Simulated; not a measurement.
Ti(C5H4CF3)Cl3 (C₆H₄Cl₃F₃Ti), 17 atoms. Hardware: 2 threads of AMD EPYC 7R13 on a shared host and a share (18 GiB) of an NVIDIA H100 80GB HBM3.

Correlated methods freeze 29 core orbitals; core or outer-core shells of Ti are correlated, in sets that lack core-valence functions. Single mean-field runs in def2-TZVP are fitted with def2-universal-jkfit.

(1) How many basis functions does each of these runs have, and roughly what does it cost? LC-ωPBE/def2-TZVP, charge 0 singlet, energy, from earlier orbitals; PBE0-D4/def2-TZVP, charge -1 doublet at the geometry of the charge 0 singlet, energy; PBE0-D4/def2-TZVP, charge 1 doublet at the geometry of the charge 0 singlet, energy; r2SCAN-D4/def2-TZVP, charge 0 triplet at the geometry of the charge 0 singlet, energy, from earlier orbitals; r2SCANh-D4/def2-TZVP, charge 0 singlet, energy, from earlier orbitals; HF/def2-TZVP, charge -1 doublet at the geometry of the charge 0 singlet, energy, from earlier orbitals; PBE-D4/def2-TZVP, charge 0 singlet, energy, from earlier orbitals; HF/def2-TZVP, charge 0 singlet, energy, from earlier orbitals; PBE-D4/def2-SVP, charge 0 singlet, relaxation, 16 steps; MP2/def2-TZVP, charge 0 singlet, energy, from earlier orbitals; PBE-D4/def2-TZVP, charge 0 triplet at the geometry of the charge 0 singlet, energy, from earlier orbitals; PBE-D4/def2-TZVP, charge 1 doublet at the geometry of the charge 0 singlet, energy, from earlier orbitals.

## Answers

(1) Other jobs shared the machine, so times can vary by a factor of up to 3.

```json
{"run": "HF/def2-TZVP, charge 0 singlet, energy, from earlier orbitals", "functions": "459", "fitting or Cholesky vectors": "1401", "wall time": "1.8 s", "peak host memory (GiB)": "0.82"}
{"run": "PBE-D4/def2-TZVP, charge 0 singlet, energy, from earlier orbitals", "functions": "459", "fitting or Cholesky vectors": "1401", "wall time": "2.5 s", "peak host memory (GiB)": "0.88"}
{"run": "LC-ωPBE/def2-TZVP, charge 0 singlet, energy, from earlier orbitals", "functions": "459", "fitting or Cholesky vectors": "1401", "wall time": "2.8 s", "peak host memory (GiB)": "0.88"}
{"run": "r2SCANh-D4/def2-TZVP, charge 0 singlet, energy, from earlier orbitals", "functions": "459", "fitting or Cholesky vectors": "1401", "wall time": "2.9 s", "peak host memory (GiB)": "0.92"}
{"run": "MP2/def2-TZVP, charge 0 singlet, energy, from earlier orbitals", "functions": "459", "fitting or Cholesky vectors": "3065", "wall time": "4 s", "peak host memory (GiB)": "0.97"}
{"run": "HF/def2-TZVP, charge -1 doublet at the geometry of the charge 0 singlet, energy, from earlier orbitals", "functions": "459", "fitting or Cholesky vectors": "1401", "wall time": "4.7 s", "peak host memory (GiB)": "0.89"}
{"run": "PBE-D4/def2-TZVP, charge 1 doublet at the geometry of the charge 0 singlet, energy, from earlier orbitals", "functions": "459", "fitting or Cholesky vectors": "1401", "wall time": "6 s", "peak host memory (GiB)": "1"}
{"run": "PBE-D4/def2-TZVP, charge 0 triplet at the geometry of the charge 0 singlet, energy, from earlier orbitals", "functions": "459", "fitting or Cholesky vectors": "1401", "wall time": "6.5 s", "peak host memory (GiB)": "1"}
{"run": "PBE0-D4/def2-TZVP, charge 1 doublet at the geometry of the charge 0 singlet, energy", "functions": "459", "fitting or Cholesky vectors": "1401", "wall time": "7 s", "peak host memory (GiB)": "1"}
{"run": "r2SCAN-D4/def2-TZVP, charge 0 triplet at the geometry of the charge 0 singlet, energy, from earlier orbitals", "functions": "459", "fitting or Cholesky vectors": "1401", "wall time": "12 s", "peak host memory (GiB)": "1.2"}
{"run": "PBE0-D4/def2-TZVP, charge -1 doublet at the geometry of the charge 0 singlet, energy", "functions": "459", "fitting or Cholesky vectors": "1401", "wall time": "13 s", "peak host memory (GiB)": "1"}
{"run": "PBE-D4/def2-SVP, charge 0 singlet, relaxation, 16 steps", "functions": "231", "fitting or Cholesky vectors": "2589", "wall time": "30 s", "peak host memory (GiB)": "0.92"}
```
